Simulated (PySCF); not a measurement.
## Steps of a relaxation of RaF2(NH3)

RaF2(NH3) (singlet; a saddle point, relaxed within its symmetry). PySCF 2.14.0, RKS PBE, Ra CRENBL with ECP78, F def2-SVP, N def2-SVP, H def2-SVP; non-relativistic Hamiltonian with scalar-relativistic core potentials where named; density fitting; no spin-orbit coupling. Origin of the start: template. Columns: position (Å) and force (eV/Å). Energies are counted from the last step; some of the 44 steps are shown. Forces carry noise of the integration grid, about 0.01 to 0.03 eV/Å.

Run from Python with OMP_NUM_THREADS=2. Where DIIS fails, smearing, a level shift and second-order steps follow.
It took 3.4 min on 2 threads of Arm Neoverse N1, with other jobs on the host, from the converged density of the start.

```xyz
7
step 0  E = 0.460 eV
Ra    0.0080    0.0139    0.0000     0.69    1.19    0.00
F     2.4246    0.0139    0.0000    -0.72   -0.04    0.00
F    -1.2003    2.1067    0.0000     0.32   -0.65    0.00
N    -1.4370   -2.4889    0.0000     0.09    0.17   -0.03
H    -1.6360   -2.8337    0.9392    -0.14   -0.23    0.37
H    -2.3403   -2.4269   -0.4696    -0.42   -0.04   -0.17
H    -0.9316   -3.2403   -0.4696     0.18   -0.39   -0.17
```

```xyz
7
step 14  E = 0.184 eV
Ra    0.0679    0.1177    0.8464     0.11    0.23   -0.07
F     2.0504   -0.0777   -0.3613    -0.07   -0.14    0.04
F    -1.0925    1.7368   -0.3613    -0.05   -0.10    0.07
N    -1.3916   -2.4103    0.0710     0.04    0.07    0.14
H    -1.7416   -3.0166    0.8289     0.00    0.00   -0.12
H    -2.2116   -2.1933   -0.5119    -0.05   -0.01   -0.03
H    -0.7936   -3.0119   -0.5119     0.01   -0.05   -0.03
```

```xyz
7
step 29  E = 0.075 eV
Ra    0.1352    0.2342    1.0573    -0.06   -0.02   -0.13
F     1.6323   -0.7469   -0.4372     0.01    0.00    0.04
F    -1.4630    1.0401   -0.4372     0.02   -0.04    0.05
N    -1.2511   -2.1669    0.1523    -0.05   -0.09    0.32
H    -1.7159   -2.9720    0.6046     0.09    0.16   -0.26
H    -1.9330   -1.7132   -0.4699    -0.10    0.05   -0.01
H    -0.5171   -2.5306   -0.4699     0.09   -0.06    0.00
```

**Question.** Where does the relaxation end?

**Answer.** It converges at step 43 in Cs:
```xyz
7
step 43  E = 0
Ra    0.1657    0.2869    0.9731
F     1.4562   -1.0795   -0.4234
F    -1.6630    0.7214   -0.4234
N    -1.2069   -2.0905    0.2230
H    -1.7164   -2.9729    0.3393
H    -1.7892   -1.4476   -0.3443
H    -0.3590   -2.2733   -0.3443
```

**Question.** How did the contacts change?

**Answer.** 
```json
{"contact": "Ra1–F2 (F)", "start (Å)": "2.417", "end (Å)": "2.342"}
{"contact": "Ra1–F3 (F)", "start (Å)": "2.417", "end (Å)": "2.342"}
{"contact": "Ra1–N4 (NH3)", "start (Å)": "2.890", "end (Å)": "2.846"}
```
